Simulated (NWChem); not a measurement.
```csv
,SMILES,formula,geometry optimised at
A,B[SiH3],BSiH5,B3LYP/6-31G* (spherical d)
B,[SiH3]P,SiPH5,B3LYP/6-31G* (spherical d)
C,F[Si](F)(I)F,SiIF3,PBE0/def2-SVP
D,[SiH3][AsH2],SiAsH5,B3LYP/6-31G* (spherical d)
```

**Question.** Rank by static isotropic polarisability, lowest first, as NWChem gives it at B3LYP/def2-SVPD; def2 core potentials past Kr.

**Answer.** A (46.7 bohr³), C (56.1 bohr³), B (59.2 bohr³), D (65.6 bohr³)
